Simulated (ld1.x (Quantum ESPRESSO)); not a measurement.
**Building the TM semilocal potential for Fr (Z = 87) (PBE, scalar-relativistic).**

* Element: francium (Fr)
* Generator: ld1.x (Quantum ESPRESSO) 7.5
* Type: norm-conserving Troullier–Martins (semilocal form)
* Functional: PBE
* Relativity: scalar-relativistic
* Frozen core: [Rn]
* Valence charge: 1
* Reference configuration: 6d0 7s0.75 7p0.25
* Partial waves: 7p (bound): rc 3.85 bohr; 6d (bound, empty): rc 4.20 bohr; 7s (bound): rc 3.35 bohr
* Local potential: the s channel
* Core correction: none

* Cutoffs needed: 6 Ry and 8 Ry (the cutoffs (Ry, on a coarse ladder) from which the occupation-weighted sum of valence levels, in a spherical-Bessel basis at the reference potential, stays within 10 and 1 mRy of its value at 400 Ry)
* Ghost test: no extra level below or beside the all-electron valence levels (p, d, s tested); the semilocal form is local in each channel, so this says nothing of the separable form that plane-wave codes build from it (spherical-Bessel basis up to 400 Ry, 20 bohr box)
* Configuration tests: no test is counted, since the test run did not reproduce the reference configuration

Timing: the calculation behind this took 2.2 s of wall time on one thread (processor not recorded).
